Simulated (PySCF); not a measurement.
All values below come from B3LYP-D3(BJ)/def2-TZVP (PySCF). Isolated molecules, 0 K electronic values unless said otherwise. One relaxed conformer stands for a flexible species; it need not be the lowest. B3LYP has the VWN-RPA correlation part, as in Gaussian. Excitations are Tamm–Dancoff values on a coarser integration grid. The basis has no diffuse functions, so Rydberg states are missing or too high.

Reference species (SMILES): `BC(N)N` (neutral, multiplicity 1).

The S1 excitation (TDA) comes out as 4.04 eV and the S1 oscillator strength is 0.005. The T1 excitation (TDA) is 3.81 eV.

Changed species: `B(N)CN`.

**Question.** Predict the effect on the S1 excitation (TDA), S1 oscillator strength and T1 excitation (TDA).

**Answer.** the S1 excitation (TDA) increases by 1.50 eV, to 5.54 eV; the S1 oscillator strength is nearly the same; the T1 excitation (TDA) rises by 1.48 eV, to 5.29 eV.
